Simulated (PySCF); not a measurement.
NMR parameters of cyclo-(Cl2SnCH2)2

cyclo-(Cl2SnCH2)2, C2H4Cl4Sn2.

Geometry:
| atom | x (Å) | y (Å) | z (Å) |
| --- | --- | --- | --- |
| Sn1 | -1.419 | -0.023 | -0.512 |
| Cl2 | -2.254 | 1.493 | -2.084 |
| Cl3 | -3.085 | -1.529 | 0.137 |
| C4 | -0.416 | 0.940 | 1.152 |
| Sn5 | 1.439 | 0.012 | 0.518 |
| Cl6 | 2.279 | -1.503 | 2.090 |
| Cl7 | 3.100 | 1.522 | -0.133 |
| C8 | 0.435 | -0.956 | -1.142 |
| H9 | -0.762 | 0.600 | 2.138 |
| H10 | -0.416 | 2.038 | 1.105 |
| H11 | 0.433 | -2.054 | -1.087 |
| H12 | 0.782 | -0.623 | -2.131 |

GIAO calculations in PySCF on the PBE0-D3(BJ)/def2-SVP structure: isolated species, scalar relativity only through the core potential, equivalent atoms averaged; basis pcSseg-1 (def2-TZVP on Sn).

Task: Give the isotropic shieldings (ppm) with PBE0, wB97X-D.

Result: 
```csv
atoms,environment,PBE0,wB97X-D
Cl2/Cl3/Cl6/Cl7,chlorine bonded to Sn,883,902
C4/C8,"carbon bonded to 2 Sn, 2 H",130.4,135.3
H9/H10/H11/H12,hydrogen on a carbon bonded to 2 Sn,28.30,28.59
HOMO–LUMO gap (eV),–,5.67,9.07
```

Task: And the chemical shifts, against references computed in the same way?

Result: 
| atoms | nucleus, reference | PBE0 | wB97X-D |
| --- | --- | --- | --- |
| Cl2/Cl3/Cl6/Cl7 | $^{35}$Cl, HCl | 60 | 37 |
| C4/C8 | $^{13}$C, TMS | 54.0 | 49.2 |
| H9/H10/H11/H12 | $^{1}$H, TMS | 2.97 | 2.79 |

Task: Which part of the shielding of Cl2/Cl3/Cl6/Cl7 depends on the functional?

Result: Diamagnetic: PBE0 1148, wB97X-D 1148 ppm; paramagnetic: PBE0 -265, wB97X-D -246 ppm. The diamagnetic part, set mainly by inner electrons, hardly moves; the paramagnetic part goes with low-lying magnetically allowed excitations and carries the spread.

Sn is described by an effective core potential, so it has no shielding of its own here; spin–orbit effects on the atoms bonded to it, which can be large, are absent, and the values of these neighbours are rough.

Wall-clock times with 12 atoms in the input: PBE0/pcSseg-1 Sn:def2-TZVP NMR shielding, 2.9 min; wB97X-D/pcSseg-1 Sn:def2-TZVP NMR shielding, 3.2 min. They ran on one thread of Intel Xeon at 2.5 GHz. This isn't a like-for-like benchmark. The hosts were shared, so the times are rough.
